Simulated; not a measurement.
U57+, configuration [Ar] 3d10 4s2 4p5.

Calculated with a radial shooting solver on a logarithmic mesh with Libxc functionals: scalar-relativistic Kohn-Sham, BLYP, spin-polarised, spherical densities, finite nucleus; open shells are filled with parallel spins first (spin-orbit coupling, left out, can overturn this in heavy ions); Fermi nuclear charge, rms radius 5.8571 fm.

Energy parts (eV):
total: -690535.86
kinetic: 822603.70
electron-nucleus: -1625008.59
Hartree: 121181.89
exchange-correlation: -9312.86

Orbitals (lengths in bohr, moments of r in powers of bohr; r(max) is where P^2 peaks):
orbital  occ.  eigenvalue (eV)    r(max)       <r^4>      <r>
1s up       1        -119192.7  0.008131   1.960e-07  0.01366
1s down     1        -119191.2  0.008131   1.960e-07  0.01366
2s up       1        -24921.74   0.04829  0.00002668  0.05726
2s down     1        -24920.93   0.04829  0.00002667  0.05726
2p up       3        -21271.69   0.04124  0.00002418  0.05331
2p down     3        -21270.48   0.04124  0.00002418  0.05331
3s up       1        -8577.684    0.1357   0.0008844   0.1458
3s down     1        -8576.477    0.1357   0.0008839   0.1458
3p up       3        -7553.830    0.1380    0.001026   0.1492
3p down     3        -7552.477    0.1380    0.001026   0.1491
3d up       5        -6696.957    0.1124   0.0007638   0.1350
3d down     5        -6695.689    0.1124   0.0007631   0.1350
4s up       1        -4113.176    0.2871     0.01247   0.2904
4s down     1        -4107.649    0.2870     0.01247   0.2903
4p up       3        -3732.058    0.3006     0.01518   0.3031
4p down     2        -3726.474    0.3006     0.01519   0.3031

The highest occupied level is 4p down at -3726.5 eV. The density falls to 0.001 e/bohr^3 at r = 0.79 bohr. Spin moment in Bohr magnetons: 1.

The run behind this took 0.19 s of wall time on one thread (processor not recorded).
